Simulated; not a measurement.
Values are calculated unless marked as measured or tabulated.
Np46+, 47 electrons, occupied as [Kr] 4d10 4f1 (the NIST ground configuration).

Code: a radial shooting solver on a logarithmic mesh with Libxc functionals. Model: Dirac Kohn-Sham, exchange-only PBE, spin-unpolarised, spherical densities, finite nucleus; open shells fill j = l - 1/2 first; Fermi nuclear charge, rms radius 5.7436 fm.

Energy parts (eV):
| part | energy |
|---|---|
| total | -748030.17 |
| kinetic | 928238.88 |
| electron-nucleus | -1835098.53 |
| Hartree | 169670.51 |
| exchange | -10841.03 |

Orbitals (lengths in bohr, moments of r in powers of bohr; r(max) is where P^2 peaks):
| orbital | occ. | eigenvalue (eV) | <r^4> | r(max) | <r> |
|---|---|---|---|---|---|
| 1s1/2 | 2 | -120830.6 | 1.853e-07 | 0.007972 | 0.01344 |
| 2s1/2 | 2 | -24362.73 | 0.00002500 | 0.04778 | 0.05562 |
| 2p1/2 | 2 | -23598.35 | 0.00001422 | 0.03397 | 0.04494 |
| 2p3/2 | 4 | -19559.83 | 0.00002733 | 0.04304 | 0.05531 |
| 3s1/2 | 2 | -7709.434 | 0.0008625 | 0.1346 | 0.1440 |
| 3p1/2 | 2 | -7361.453 | 0.0007271 | 0.1244 | 0.1351 |
| 3p3/2 | 4 | -6414.600 | 0.001153 | 0.1422 | 0.1531 |
| 3d3/2 | 4 | -5863.605 | 0.0007222 | 0.1093 | 0.1320 |
| 3d5/2 | 6 | -5672.265 | 0.0008225 | 0.1139 | 0.1373 |
| 4s1/2 | 2 | -3316.615 | 0.01396 | 0.2906 | 0.2973 |
| 4p1/2 | 2 | -3159.710 | 0.01365 | 0.2853 | 0.2931 |
| 4p3/2 | 4 | -2868.173 | 0.01954 | 0.3151 | 0.3219 |
| 4d3/2 | 4 | -2622.224 | 0.01806 | 0.2990 | 0.3106 |
| 4d5/2 | 6 | -2564.335 | 0.01981 | 0.3070 | 0.3185 |
| 4f5/2 | 1 | -2267.072 | 0.01444 | 0.2496 | 0.2903 |
| 4f7/2 | 0 | -2249.526 | 0.01502 | 0.2528 | 0.2938 |
| 5s1/2 | 0 | -1820.021 | 0.1283 | 0.5365 | 0.5262 |
| 5p1/2 | 0 | -1745.908 | 0.1331 | 0.5390 | 0.5288 |
| 5p3/2 | 0 | -1628.901 | 0.1747 | 0.5818 | 0.5670 |

The highest occupied level is 4f5/2 at -2267.1 eV. For comparison, the ionisation energy in NIST's Atomic Spectra Database is 2310 eV (theoretical). In exact Kohn-Sham theory the highest level is minus the ionisation energy; the functional's error, spin-orbit coupling or QED terms that a run lacks, the filling of open shells and the uncertainty of a tabulated value can all part the two.

Beside tabulated values, note that spin-unpolarised runs miss the spin-polarisation part of the exchange energy of open shells.

The calculation behind this took 0.11 s of wall time on one thread (processor not recorded).
